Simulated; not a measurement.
Reactions of C2H8AlNO, SMILES `C[CH2][Al]([NH2])[OH]`.

Program: an electronic-structure code. Geometries: PBE0-D4/def2-TZVP. ΔE: electronic, gas phase. CCSD(T)/CBS adds triple-zeta CCSD(T) − MP2 to the extrapolated MP2 energy (def2 sets, frozen cores). This one scheme is used for every species, atoms too. Functionals use def2-TZVPP. B3LYP here is the variant with VWN-RPA as its local correlation; programs differ in this. Open shells (•) are unrestricted, without spin–orbit coupling. Spin–orbit coupling would lower the free atoms: a little for Al, C, O. For Br outer-core shells are correlated without core-valence functions, so the limit isn't a true one: a few kJ/mol of doubt a bond, and 10 to 20 or more in all where bonds break to atoms. Scalar relativity is left out up to krypton. Each species was taken in one conformer, which may not be the lowest.

| reaction | B97M-V (eV) | B3LYP-D4 (eV) | CCSD(T)/CBS(def2) (eV) |
| --- | --- | --- | --- |
| `C[CH2][Al]([NH2])[OH]` + H₂O → `C[CH2][Al]([OH])[OH]` + NH₃ | -0.55 | -0.52 | -0.49 |
| `C[CH2][Al]([NH2])[OH]` → Al• + 2 C• + 8 H• + N• + O• | 50.62 | 50.62 | 50.73 |
| `C[CH2][Al]([NH2])[OH]` + `C[NH][AlH][Cl]` → `C[N](C)[AlH][Cl]` + `[CH3][Al]([NH2])[OH]` | 0.07 | 0.08 | 0.10 |
| `C[CH2][Al]([NH2])[OH]` + H₂O → `[NH2][Al]([OH])[OH]` + `CC` | -1.56 | -1.54 | -1.50 |
| `C[CH2][Al]([NH2])[OH]` + SiH₄ → `[NH2][Al]([OH])[CH2][SiH3]` + CH₄ | -0.84 | -0.77 | -0.79 |
| `C[CH2][Al]([NH2])[OH]` + `CCC` → `C[CH2][Al]([NH2])[CH](C)C` + H₂O | 1.75 | 1.70 | 1.66 |
| `C[CH2][Al]([NH2])[OH]` + HCl → `C[CH2][Al]([OH])[Cl]` + NH₃ | -0.92 | -0.86 | -0.86 |
| `C[CH2][Al]([NH2])[OH]` + H–F → `C[CH2][Al]([NH2])[F]` + H₂O | -0.62 | -0.59 | -0.58 |
| `C[CH2][Al]([NH2])[OH]` + HBr → `[NH2][Al]([OH])[Br]` + `CC` | -1.83 | -1.79 | -1.82 |
| `C[CH2][Al]([NH2])[OH]` + H₂ → `[NH2][AlH][OH]` + `CC` | -0.52 | -0.37 | -0.34 |

Largest T1 diagnostic: 0.018, for Al•.

Wall times of runs on species here (2 to 21 atoms): PBE0-D4/def2-TZVPP single point (22 runs), 0.05 to 31 s each on 2 to 4 threads, plus one NVIDIA H100 GPU for one of the runs; PBE0-D4/def2-TZVP vibrational analysis (21 runs), 0.15 s to 4.2 min each on 2 to 4 threads. They ran on various AMD EPYC and Arm Neoverse processors (where recorded). Some hosts and some GPUs were shared, so the times are rough. The program was a development build.
